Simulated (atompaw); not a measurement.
## How hard is this carbon (C) PAW (atompaw) potential?

C (Z = 6), PAW, made with atompaw 4.2.0.5 (PBE, scalar-relativistic). Core [He], reference 2s2 2p1.5 (charge +0.5). Waves: 2s (bound): rc 1.60 bohr; 2s channel at -0.85 Ry: rc 1.35 bohr; 2p (bound): rc 1.60 bohr; 2p channel at -0.3 Ry: rc 1.60 bohr; 3d channel at 0.05 Ry: rc 1.45 bohr; 3d channel at 2.4 Ry: rc 1.60 bohr. Local part: bessel scheme, radius 1.35 bohr. Core correction: smooth core density matched at 0.85 bohr. Augmentation charge: besselshape compensation charge, radius 1.60 bohr; PAW radius 1.60 bohr; waves and projectors: custom rrkj vanderbiltortho.

The pseudo-atom Hamiltonian at the reference potential is diagonalised in spherical Bessel functions j_l(qr) that vanish at 20 bohr, with q² up to the cutoff. All-electron valence levels (Ry): 2s -1.4241, 2p -0.7879.

Q: How do the lowest levels (Ry) of each channel move with the cutoff, and are there ghosts?

A:

| cutoff (Ry) | s #1 | s #2 | p #1 | d #1 | d #2 | f #1 | f #2 | Σ f·Δε (mRy) |
| --- | --- | --- | --- | --- | --- | --- | --- | --- |
| 8 | -1.4040 | -0.1701 | -0.5726 | -0.0186 | 0.0628 | 0.0408 | 0.1619 | 363.3 |
| 12 | -1.4214 | -0.1701 | -0.6970 | -0.0186 | 0.0626 | 0.0408 | 0.1619 | 141.9 |
| 18 | -1.4239 | -0.1703 | -0.7703 | -0.0187 | 0.0625 | 0.0408 | 0.1619 | 27.0 |
| 21 | -1.4241 | -0.1703 | -0.7805 | -0.0187 | 0.0625 | 0.0408 | 0.1619 | 11.4 |
| 30 | -1.4241 | -0.1703 | -0.7877 | -0.0187 | 0.0624 | 0.0408 | 0.1619 | 0.5 |
| 40 | -1.4241 | -0.1703 | -0.7878 | -0.0187 | 0.0624 | 0.0408 | 0.1619 | 0.3 |
| 400 | -1.4242 | -0.1704 | -0.7880 | -0.0187 | 0.0624 | 0.0408 | 0.1619 | 0.0 |

Result: no extra level below or beside the all-electron valence levels (s, p, d, f tested); 10 mRy is reached at 25 Ry and 1 mRy at 30 Ry.

The atompaw run behind this needed 0.41 s of wall time on one thread (processor not recorded).
